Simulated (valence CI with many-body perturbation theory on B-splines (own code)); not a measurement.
## Bk16+: electric-dipole lines

Computed by configuration interaction combined with many-body perturbation theory (CI+MBPT): three valence electrons over a frozen Dirac-Fock core [Xe] 4f14 5d10, a basis of 8 s, 8 p, 9 d, 9 f, 6 g, 3 h, 2 i functions for each j, with the one-electron correlation potential Σ1 (screened to all orders), the two-electron term Σ2, the three-electron term Σ3, Breit, model QED; selected single and double excitations, second order for the rest (own B-spline code, finite nucleus).

No measured spectrum was set against this ion. As an estimate, terms of the open shell hold to a few per cent of their energy, and close levels can change places; configurations with another count of f electrons can be misplaced by thousands of cm⁻¹. Core correlation moves these levels by up to 16000 cm⁻¹, and in measured spectra 5 to 20 % of such shifts remained as error; rates that hang on mixing are uncertain with them. The lowest computed level is not the ground level that NIST lists (2F°5/2, for many ions itself from theory).

Lines 1 to 50 of 219 in falling wavelength, among levels below 60.635 eV, chosen from the strongest by gf and those to the six lowest levels. Wavelengths and rates use the calculated energies, so an error of 5000 cm⁻¹ moves a line at 921.7 nm by 46 % and its rate by three times that or more. Electric multipoles are in the length gauge, E1 and E2 with the static RPA response of the core. Weak lines are less certain than strong ones. Lines between different terms over intervals too small for the method are left out, as are lines whose strength nearly cancels. Where a level lies close to another of its J and parity, the split of strength between their lines is uncertain. The highest levels of a list are the least certain.

Levels are named by their leading jj configuration (3d3/2^4 stands for four electrons in 3d with j = 3/2), which in mixed levels can hold well under half, so a name can repeat and another be missing. Letters in brackets count levels of one name in rising energy.

```tsv
λ vac (nm)	Upper	Lower	A (s⁻¹)	S (a.u.) with core polarisation	S without
921.7	(5f5/2 6s 6p1/2) J=5/2 [a]	(6s^2 6p3/2) J=3/2	4.71e+02	1.09e-03	1.54e-03
391.1	(5f5/2 6s 6p1/2) J=3/2	(6s^2 6p3/2) J=3/2	3.22e+03	3.80e-04	4.90e-04
378.7	(6s 6p1/2^2) J=1/2	(6s^2 6p3/2) J=3/2	6.21e+04	3.33e-03	5.12e-03
343.3	(5f5/2 6s 6p1/2) J=5/2 [b]	(6s^2 6p3/2) J=3/2	4.27e+04	5.12e-03	7.13e-03
242.4	(5f5/2^2 6s) J=3/2	(6s^2 6p3/2) J=3/2	9.18e+03	2.58e-04	3.33e-04
226.7	(5f5/2^2 6s) J=5/2	(6s^2 6p3/2) J=3/2	1.37e+05	4.73e-03	6.72e-03
192.9	(5f7/2 6s 6p1/2) J=5/2	(6s^2 6p3/2) J=3/2	1.90e+03	4.04e-05	3.88e-05
159.2	(5f5/2 5f7/2 6s) J=5/2 [a]	(6s^2 6p3/2) J=3/2	2.95e+05	3.52e-03	5.22e-03
149.0	(5f5/2^2 6s) J=1/2	(6s^2 6p3/2) J=3/2	5.67e+04	1.85e-04	2.67e-04
144.9	(5f5/2 5f7/2 6s) J=3/2 [a]	(6s^2 6p3/2) J=3/2	1.98e+04	1.19e-04	1.70e-04
143.5	(5f5/2 5f7/2 6s) J=5/2 [b]	(6s^2 6p3/2) J=3/2	1.50e+05	1.32e-03	1.93e-03
132.4	(5f5/2 5f7/2 6s) J=3/2 [b]	(6s^2 6p3/2) J=3/2	3.68e+04	1.69e-04	2.76e-04
114.6	(5f5/2 5f7/2 6s) J=1/2	(6s^2 6p3/2) J=3/2	5.57e+05	8.27e-04	1.22e-03
113.1	(5f7/2^2 6s) J=5/2	(6s^2 6p3/2) J=3/2	8.79e+05	3.77e-03	5.43e-03
100.8	(5f7/2^2 6s) J=3/2	(6s^2 6p3/2) J=3/2	8.63e+05	1.74e-03	2.53e-03
54.21	(5f5/2 6s 6p1/2) J=5/2 [a]	(5f7/2 6s^2) J=7/2	8.71e+06	4.11e-03	6.15e-03
52.02	(5f5/2 5f7/2 6p1/2) J=11/2	(5f7/2^2 6s) J=11/2	5.24e+07	4.37e-02	6.45e-02
51.21	(5f5/2^2 6p1/2) J=9/2	(5f5/2 5f7/2 6s) J=9/2 [b]	6.06e+07	4.02e-02	5.92e-02
50.72	(5f5/2 5f7/2 6p1/2) J=9/2 [a]	(5f7/2^2 6s) J=7/2	9.48e+07	6.11e-02	8.99e-02
50.42	(5f5/2 6s 6p1/2) J=7/2	(5f7/2 6s^2) J=7/2	2.52e+07	1.27e-02	1.90e-02
50.25	(5f5/2^2 6p1/2) J=9/2	(5f5/2 5f7/2 6s) J=9/2 [a]	3.40e+08	2.13e-01	3.14e-01
50.13	(5f5/2^3) J=9/2	(5f5/2 5f7/2 6s) J=7/2 [b]	1.17e+08	7.30e-02	1.08e-01
49.79	(5f5/2 5f7/2 6p1/2) J=5/2	(5f7/2^2 6s) J=7/2	1.94e+08	7.08e-02	1.05e-01
49.77	(5f5/2^2 6s) J=7/2	(5f7/2 6s^2) J=7/2	2.49e+06	1.21e-03	1.79e-03
49.59	(5f5/2 5f7/2 6p1/2) J=9/2 [b]	(5f7/2^2 6s) J=7/2	9.92e+07	5.97e-02	8.80e-02
49.37	(6s 6p1/2 6p3/2) J=3/2 [a]	(6s^2 6p3/2) J=3/2	3.20e+08	7.59e-02	1.16e-01
49.32	(5f5/2 6s 6p1/2) J=5/2 [b]	(5f7/2 6s^2) J=7/2	6.47e+07	2.30e-02	3.45e-02
49.27	(5f5/2^2 6p1/2) J=3/2	(5f5/2 5f7/2 6s) J=5/2 [a]	4.36e+08	1.03e-01	1.52e-01
49.23	(5f5/2 6s 6p1/2) J=5/2 [a]	(5f5/2 6s^2) J=5/2	1.96e+08	6.92e-02	1.03e-01
48.85	(5f5/2 5f7/2 6p1/2) J=11/2	(5f5/2 5f7/2 6s) J=11/2 [b]	1.06e+08	7.29e-02	1.08e-01
48.60	(5f5/2^2 6s) J=9/2	(5f7/2 6s^2) J=7/2	1.20e+08	6.81e-02	1.01e-01
48.38	(5f5/2 5f7/2 6p1/2) J=7/2 [a]	(5f7/2^2 6s) J=9/2	6.76e+07	3.02e-02	4.46e-02
48.32	(5f5/2 5f7/2 6p1/2) J=5/2	(5f5/2 5f7/2 6s) J=3/2 [b]	9.26e+07	3.10e-02	4.57e-02
48.18	(5f7/2 6s 6p1/2) J=7/2 [a]	(5f7/2 6s^2) J=7/2	2.80e+08	1.24e-01	1.84e-01
48.09	(5f5/2 5f7/2 6p1/2) J=9/2 [a]	(5f5/2 5f7/2 6s) J=11/2 [b]	1.77e+08	9.70e-02	1.44e-01
47.95	(5f5/2 5f7/2 6p1/2) J=3/2	(5f5/2 5f7/2 6s) J=3/2 [b]	3.30e+08	7.19e-02	1.06e-01
47.95	(5f5/2^2 6p1/2) J=5/2	(5f7/2 6s 6p1/2) J=5/2	2.11e+08	6.89e-02	1.02e-01
47.79	(5f5/2^2 6p1/2) J=7/2	(5f5/2 5f7/2 6s) J=9/2 [b]	1.17e+08	5.02e-02	7.47e-02
47.74	(5f5/2 5f7/2 6p1/2) J=7/2 [a]	(5f5/2 5f7/2 6s) J=5/2 [b]	3.44e+08	1.48e-01	2.18e-01
47.42	(5f5/2 6s 6p3/2) J=5/2 [a]	(6s^2 6p3/2) J=3/2	3.06e+08	9.65e-02	1.46e-01
47.15	(5f5/2 6p1/2^2) J=5/2	(5f5/2 5f7/2 6s) J=5/2 [a]	1.04e+08	3.24e-02	4.81e-02
47.06	(5f5/2 5f7/2 6p1/2) J=9/2 [a]	(5f5/2 5f7/2 6s) J=7/2 [b]	6.11e+08	3.14e-01	4.61e-01
46.99	(5f5/2 5f7/2 6p1/2) J=5/2	(5f5/2 5f7/2 6s) J=5/2 [b]	9.45e+07	2.90e-02	4.29e-02
46.95	(5f5/2^2 6p1/2) J=7/2	(5f5/2 5f7/2 6s) J=9/2 [a]	3.57e+08	1.46e-01	2.16e-01
46.74	(5f5/2^2 6p1/2) J=3/2	(5f7/2 6s 6p1/2) J=5/2	1.71e+08	3.44e-02	5.07e-02
46.64	(5f5/2 5f7/2 6p1/2) J=3/2	(5f5/2 5f7/2 6s) J=5/2 [b]	1.39e+09	2.78e-01	4.11e-01
46.34	(5f5/2^3) J=9/2	(5f7/2 6s 6p1/2) J=7/2 [b]	7.27e+07	3.57e-02	5.25e-02
46.29	(5f7/2 6s 6p1/2) J=9/2	(5f7/2 6s^2) J=7/2	1.13e+09	5.55e-01	8.26e-01
46.26	(5f5/2 5f7/2 6p1/2) J=5/2	(5f5/2 5f7/2 6s) J=7/2 [b]	3.22e+08	9.43e-02	1.40e-01
46.23	(5f5/2^2 6p1/2) J=5/2	(5f5/2^2 6s) J=5/2	1.69e+08	4.95e-02	7.20e-02
```

The calculation behind this took 3.8 min of wall time on one thread of Arm Neoverse V1. The host was shared with other jobs.
